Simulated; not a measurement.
Isoelectronic series with 8 electrons, all held in the configuration [He] 2s2 2p4, which need not be the ground one along the series. All-electron calculation, scalar-relativistic Kohn-Sham, BLYP, spin-polarised, spherical densities, point nucleus; open shells are filled with parallel spins first (spin-orbit coupling, left out, can overturn this in heavy ions). Program: a radial shooting solver on a logarithmic mesh with Libxc functionals. Total energies (hartree) and orbital eigenvalues (eV):

ion,E (hartree),2p down,2p up
O,-75.13539,-7.2313,-10.1631
S8+,-366.62435,-354.0170,-364.1498
Cr16+,-886.19554,-1141.959,-1159.113
Ge24+,-1638.94236,-2373.411,-2397.584
Zr32+,-2632.62390,-4055.625,-4086.865
Cd40+,-3877.97446,-6198.732,-6237.119
Ba48+,-5389.3235,-8815.664,-8861.303
Gd56+,-7185.5470,-11922.26,-11975.28
Hf64+,-9291.5328,-15537.43,-15597.99
Hg72+,-11740.5031,-19683.40,-19751.70
Ra80+,-14577.8696,-24385.99,-24462.25
Cm88+,-17868.0531,-29674.96,-29759.45
Rf96+,-21707.6436,-35584.26,-35677.33

Run times: 13 timed runs behind this took 0.12 to 0.14 s of wall time each (median 0.13 s), on one thread (processor not recorded).
